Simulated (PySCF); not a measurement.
Intended: O$_{2}$, charge +1, doublet, at a GFN2-xTB geometry (a state made from the parent by changing its charge; the spin is typed, not shown lowest), LC-WPBE/def2-SVP, TDA run with PySCF.

The PySCF input:
```python
from pyscf import gto, scf, dft, tdscf

mol = gto.Mole()
mol.atom = '''
    O    -0.000000   -0.000000   -0.549573
    O     0.000000    0.000000    0.549573
'''
mol.basis = 'def2-svp'
mol.charge = 1
mol.spin = 1
mol.verbose = 4
mol.build()

mf = dft.UKS(mol)
mf.xc = 'lc_wpbe'
mf.kernel()
td = mf.TDDFT_TDA()
td.nstates = 5
td.kernel()
td.analyze()
```

It wrote (shortened):

```
initial guess = minao
damping factor = 0
level_shift factor = 0
DIIS = <class 'pyscf.scf.diis.CDIIS'>
diis_start_cycle = 1
diis_space = 8
diis_damp = 0
SCF conv_tol = 1e-09
SCF conv_tol_grad = None
SCF max_cycles = 50
direct_scf = True
direct_scf_tol = 1e-13
number electrons alpha = 8  beta = 7
XC library pyscf.dft.libxc version 7.1.2
    S. Lehtola, C. Steigemann, M. J. T. Oliveira, and M. A. L. Marques,  SoftwareX 7, 1–5 (2018)
XC functionals = lc_wpbe
    O. A. Vydrov and G. E. Scuseria,  J. Chem. Phys. 125, 234109 (2006)
radial grids:
    Treutler-Ahlrichs [JCP 102, 346 (1995); DOI:10.1063/1.469408] (M4) radial grids

becke partition: Becke, JCP 88, 2547 (1988); DOI:10.1063/1.454033
pruning grids: <function nwchem_prune>
grids dens level: 3
symmetrized grids: False
atomic radii adjust function: <function treutler_atomic_radii_adjust>
small_rho_cutoff = 0
Set gradient conv threshold to 3.16228e-05
tot grids = 28168
init E= -150.461045504708

cycle= 1 E= -149.588546684824  delta_E= 0.872  |g|= 0.444  |ddm|= 1.38
cycle= 2 E= -149.654328660536  delta_E= -0.0658  |g|= 0.154  |ddm|= 0.433
cycle= 3 E= -149.662993411874  delta_E= -0.00866  |g|= 0.0069  |ddm|= 0.128
cycle= 4 E= -149.663020320798  delta_E= -2.69e-05  |g|= 0.00118  |ddm|= 0.0138
cycle= 5 E= -149.663021230033  delta_E= -9.09e-07  |g|= 0.000258  |ddm|= 0.00176
cycle= 6 E= -149.663021281696  delta_E= -5.17e-08  |g|= 3.38e-05  |ddm|= 0.000429
cycle= 7 E= -149.66302128243  delta_E= -7.35e-10  |g|= 1.92e-06  |ddm|= 6.09e-05
Extra cycle  E= -149.663021282433  delta_E= -2.47e-12  |g|= 4.56e-07  |ddm|= 2.27e-06
converged SCF energy = -149.663021282433  <S^2> = 0.75146946  2S+1 = 2.0014689
Traceback (most recent call last):
  File "input.py", line 17, in <module>
  File "site-packages/pyscf/scf/hf.py", line 1813, in __getattr__
AttributeError: 'UKS' object has no attribute 'TDDFT_TDA'
```

### Question
Find the mistake and give the fix.

### Answer
The class name is misspelt. The run stops with an error: `AttributeError: 'UKS' object has no attribute 'TDDFT_TDA'`. Mend: TDA.
```diff
 mf.kernel()
-td = mf.TDDFT_TDA()
+td = mf.TDA()
 td.nstates = 5
```
The mended run converges to -149.66302 Eh.
